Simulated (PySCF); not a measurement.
**Telling isomers of C3H5F3O apart by NMR**

No solvent, rapidly exchanging positions averaged, non-relativistic, a single conformation. Geometry from GFN2-xTB; couplings computed with B3LYP/pcJ-1 (spin–dipole term left out of most H,H and C,H couplings); shielding tensors at PBE0/pcSseg-1 (GIAO); PySCF 2.14.

Referencing at the same level of theory: TMS for 1H (31.72 ppm), 13C (186.93 ppm). Multiplet labels drop J under 1 Hz and among equivalent protons, and merge close values. Unscaled 3J(H,H) run several per cent high. Vicinal couplings that depend on rotamer populations or ring flexing (ring, CH–CH, X–H and H–F types) are those of the one conformer. One-bond C–F couplings are unscaled and too large by tens of Hz. Shifts are as computed. Against solution values, carbons near 30 ppm lie about +3 ppm off and those near 130 ppm about +5 ppm. Of 1211 compounds with measured shifts, 218 miss one by over three times the rms of a fit or turn the order of signals round; such compounds aren't used in these exercises. Across acyclic CH2–CH2 and CH–CH2 bonds, 3J(H,H) assumes equally populated rotamers. OH and NH positions are gas-phase values without hydrogen bonding to other molecules.

(1) Tabulate the signals of `OCCC(F)(F)F`, `CO[C@H](F)C(F)F`, `CCOC(F)(F)F` and their relative energies.

(2) What is the quickest way to tell OCCC(F)(F)F from CCOC(F)(F)F?

(3) What is the quickest way to tell CO[C@H](F)C(F)F from CCOC(F)(F)F?

(4) What is the quickest way to tell OCCC(F)(F)F from CO[C@H](F)C(F)F?

## Answers

(1) 
| SMILES | carbon types | δC | δH | E rel. (kcal/mol) |
| --- | --- | --- | --- | --- |
| OCCC(F)(F)F | 1×C 2×CH2 | 134.1, 62.2, 43.4 | 4.18 (t, 2H), 2.29 (qt, 2H), 0.11 (br s, 1H) | 4.5 |
| CO[C@H](F)C(F)F | 2×CH 1×CH3 | 121.4, 116.3, 59.0 | 6.17 (ddd, 1H), 5.41 (ddd, 1H), 3.87 (d, 3H) | 24.1 |
| CCOC(F)(F)F | 1×C 1×CH2 1×CH3 | 130.7, 67.4, 16.3 | 4.25 (q, 2H), 1.47 (t, 3H) | 0.0 |

Energies are electronic energies at PBE0/pcSseg-1 on these geometries, without zero-point or thermal terms, each for the one conformer computed, which needn't be the lowest.

(2) Both give the same number of carbon signals, but DEPT or the intensities differ. The first has an sp3 CH2 at 43.4 ppm, the second a methyl carbon (CH3) at 16.3 ppm. Their most deshielded carbons lie at 134.1 and 130.7 ppm.

(3) Both give the same number of carbon signals, but DEPT or the intensities differ. The first has an sp3 CH bonded to 2 F at 121.4 ppm, the second a CF3 carbon (C) at 130.7 ppm. In the proton spectra the most deshielded non-exchanging signals are 6.17 (ddd, J = 61.3, 59.4, 10.1 Hz, 1H) and 4.25 (q, J = 7.6 Hz, 2H).

(4) Both give the same number of carbon signals, but DEPT or the intensities differ. The first has a CF3 carbon (C) at 134.1 ppm, the second an sp3 CH bonded to 2 F at 121.4 ppm. In the proton spectra the most deshielded non-exchanging signals are 4.18 (t, J = 7.6 Hz, 2H) and 6.17 (ddd, J = 61.3, 59.4, 10.1 Hz, 1H).

Wall-clock times with 12 atoms in the input: PBE0/pcSseg-1 NMR shielding (3 runs), 10 to 19 s each; B3LYP/pcJ-1 indirect spin-spin coupling (3 runs), 33 to 43 s each. They ran on one thread of Intel Xeon Platinum 8488C (where recorded). This isn't a like-for-like benchmark. Some hosts were shared with other jobs, which can slow a run.
